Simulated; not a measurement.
`BCBS` + `BO` → `BOB` + `CBS` at 500 K and 1 bar (ligand exchange at a B–C bond).

Program: an electronic-structure code. Geometries: PBE0-D4/def2-TZVP. ΔE: electronic, gas phase. CBS: MP2 limit from def2 TZ/QZ plus the TZ coupled-cluster correction, frozen cores. This one scheme is used for every species. Each species was taken in one conformer, which may not be the lowest.

```csv
species,CCSD(T)/CBS energy (Eh),H − E (kJ/mol),S (J/(mol·K))
`BCBS`,-489.03837,226.1,381.8
`BO`,-101.80414,113.6,256.0
`BOB`,-127.21702,151.5,301.7
`CBS`,-463.66090,187.2,329.8
```

H − E and S are ideal-gas, rigid-rotor, harmonic terms from PBE0-D4/def2-TZVP, for one conformer and one mirror image of each species. 1 Eh = 2625.50 kJ/mol, R = 8.31446 J/(mol·K).

By hand: ΔE, ΔH, ΔS and ΔG.

ΔE = (-127.21702) + (-463.66090) − (-489.03837) − (-101.80414) = -0.03541 Eh = -93.0 kJ/mol. Δ(H − E) = 151.5 + 187.2 − 226.1 − 113.6 = -1.0, so ΔH = -94.0 kJ/mol. ΔS = 301.7 + 329.8 − 381.8 − 256.0 = -6.3 J/(mol·K). ΔG = -94.0 − 500 × (-6.3)/1000 = -90.8 kJ/mol.

By hand: the equilibrium constant, and the temperature at which ΔG would vanish if ΔH and ΔS stayed fixed.

log₁₀ K = −ΔG/(RT ln 10) = 9.5. ΔG = 0 at ΔH/ΔS = 14921 K, far beyond where these terms or the molecules hold.

The number of gas molecules stays the same, so ΔS is small and ΔH decides. A doubt of 5 kJ/mol in ΔE shifts log₁₀ K by 0.5 here. Other conformers and mirror images would add mixing entropy, several J/(mol·K) or more a flexible species. Modes under 60 cm⁻¹, often nearly free rotors, make the harmonic entropy too high. These are equilibria of isolated gas molecules and say nothing of rates. Largest T1 diagnostic: 0.014 (customary marks: 0.02 for closed shells, 0.045 for open ones).

Wall times of runs on species here (5 to 10 atoms): PBE0-D4/def2-TZVP relaxation (4 runs), 3.9 s to 5.3 min each; PBE0-D4/def2-TZVP vibrational analysis (4 runs), 13 s to 5.5 min each. They ran on 2 to 4 threads of Intel Xeon Platinum 8259CL or Intel Xeon at 2.5 GHz (where recorded). Some hosts were shared with other jobs. The program was a development build.
